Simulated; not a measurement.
Reactions of C2H8O2Si, SMILES `CO[SiH2]CO`.

Calculated with an electronic-structure code (gas phase, PBE0-D4/def2-TZVP geometries, no zero-point term in ΔE). CCSD(T)/CBS is the MP2 limit (def2-TZVPP, def2-QZVPP) plus CCSD(T) − MP2 in def2-TZVPP, frozen cores. This one scheme is used for every species. DFT in def2-TZVPP. For As, Se outer-core shells are correlated without core-valence functions, which leaves a few kJ/mol of doubt a bond. Scalar relativity is left out up to krypton. One conformer a species, not always the lowest.

```json
{"reaction": "`CO[SiH2]CO` → `OCCO[SiH3]`", "PBE0-D4 (kcal/mol)": "-0.3", "CCSD(T)/CBS(def2) (kcal/mol)": "-0.9"}
{"reaction": "`CO[SiH2]CO` → `C[Si](C)(O)O`", "PBE0-D4 (kcal/mol)": "-78.3", "CCSD(T)/CBS(def2) (kcal/mol)": "-80.9"}
{"reaction": "`CO[SiH2]CO` + `N=C[SeH]` → `C[Se]C=N` + `OC[SiH2]O`", "PBE0-D4 (kcal/mol)": "-13.1", "CCSD(T)/CBS(def2) (kcal/mol)": "-13.9"}
{"reaction": "`CO[SiH2]CO` + `CNC[AsH2]` → `OC[SiH2][AsH2]` + `CNCOC`", "PBE0-D4 (kcal/mol)": "13.5", "CCSD(T)/CBS(def2) (kcal/mol)": "17.0"}
{"reaction": "`CO[SiH2]CO` + HCl → `CO[SiH2]CCl` + H₂O", "PBE0-D4 (kcal/mol)": "-9.9", "CCSD(T)/CBS(def2) (kcal/mol)": "-11.3"}
{"reaction": "`CO[SiH2]CO` + `BN` → `BN[SiH2]CO` + CH₃OH", "PBE0-D4 (kcal/mol)": "11.9", "CCSD(T)/CBS(def2) (kcal/mol)": "12.0"}
{"reaction": "`CO[SiH2]CO` → `COCO` + `[SiH2]`", "PBE0-D4 (kcal/mol)": "81.7", "CCSD(T)/CBS(def2) (kcal/mol)": "81.0"}
{"reaction": "`CO[SiH2]CO` + `F[SiH2]SS` → `CO[SiH2]S[SiH2]F` + `OCS`", "PBE0-D4 (kcal/mol)": "-21.5", "CCSD(T)/CBS(def2) (kcal/mol)": "-22.0"}
{"reaction": "`CO[SiH2]CO` + `[AsH3]` → `OC[SiH2][AsH2]` + CH₃OH", "PBE0-D4 (kcal/mol)": "11.5", "CCSD(T)/CBS(def2) (kcal/mol)": "13.8"}
{"reaction": "`CO[SiH2]CO` + H–F → `CO[SiH2]CF` + H₂O", "PBE0-D4 (kcal/mol)": "-0.3", "CCSD(T)/CBS(def2) (kcal/mol)": "-0.2"}
```

Largest T1 diagnostic: 0.014, for `[SiH2]`.

Wall times of runs on species here (2 to 14 atoms): PBE0-D4/def2-TZVPP single point (23 runs), 0.15 to 3.9 s each on 2 to 4 threads, plus one NVIDIA H100 GPU for one of the runs; CCSD(T)/def2-TZVPP single point (23 runs), 0.25 s to 4.6 min each on 2 to 4 threads, plus one NVIDIA H100 GPU for 2 of the runs. They ran on various AMD EPYC, Arm Neoverse and Intel Xeon processors (where recorded). Some hosts and some GPUs were shared, and the program was a development build.
